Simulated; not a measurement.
The numbers below are computed, except where a source is named.
All-electron atom: C5+ in 2p1 (not the ground configuration). Code: a radial shooting solver on a logarithmic mesh with Libxc functionals. Model: non-relativistic Kohn-Sham, exchange-only PBE, spin-polarised, spherical densities, point nucleus; open shells are filled with parallel spins first.

Normalised radial functions P(r) = r R(r), r in bohr:

```
   r/bohr * 2p up (the largest magnitude, 1.07, reaches the edge; | marks zero)
  0.01219 *
  0.01465 *
  0.01761 *
  0.02117 *
  0.02565 |*
  0.03083 |*
  0.03706 |*
  0.04455 | *
  0.05398 | *
  0.06489 |  *
  0.07799 |   *
   0.0945 |     *
   0.1136 |       *
   0.1365 |          *
   0.1641 |              *
   0.1989 |                   *
    0.239 |                         *
   0.2873 |                               *
   0.3454 |                                      *
   0.4185 |                                             *
    0.503 |                                                   *
   0.6046 |                                                      *
   0.7268 |                                                      *
   0.8806 |                                                  *
    1.059 |                                          *
    1.272 |                                *
    1.542 |                     *
    1.853 |           *
    2.228 |     *
    2.677 | *
```

2p up: eigenvalue -111.24 eV, 0 radial nodes, <r> = 0.835 bohr, 90 % of the charge inside 1.34 bohr.

Run time: the run behind this took 0.03 s of wall time on one thread (processor not recorded).
